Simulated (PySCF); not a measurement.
H6GaP3 (SMILES [PH2][Ga]([PH2])[PH2]), singlet, geometry from GFN2-xTB (such geometries of metal compounds can be far from the true shape).

Input for PySCF:
```python
from pyscf import gto, scf, dft

mol = gto.M(
    atom='''
Ga    0.011165   -0.002631   -0.012442
P    -1.987326   -1.098905    0.708213
H    -1.331655   -2.332646    0.630578
H    -2.409591   -1.189584   -0.622948
P    -0.126665    1.716450   -1.666605
H     0.688890    2.544757   -0.886793
H    -1.283414    2.203710   -1.049713
P     2.113872   -0.685364    0.894596
H     1.525557   -0.779359    2.160267
H     2.465877    0.651964    1.111256
''',
    basis='sto-3g',
    charge=0,
    spin=0,
    verbose=4,
    max_memory=1800,
)

mf = dft.RKS(mol)
mf.xc = 'b3lyp'
mf = mf.density_fit(auxbasis='def2-universal-jkfit')
mf.kernel()
```

**Question.** What does this run give for the HOMO energy, Mulliken (on the basis functions themselves) charges in atom order, HOMO-LUMO gap?

**Answer.** 
```
Item                                                                                                                                                            Value
------------------------------------------------------------------  -------------------------------------------------------------------------------------------------
HOMO energy                                                                                                                                                  -1.46 eV
Mulliken (on the basis functions themselves) charges in atom order  Ga1 -0.26, P2 0.25, H3 -0.08, H4 -0.08, P5 0.25, H6 -0.08, H7 -0.08, P8 0.25, H9 -0.08, H10 -0.08
HOMO-LUMO gap                                                                                                                                                 2.16 eV
```
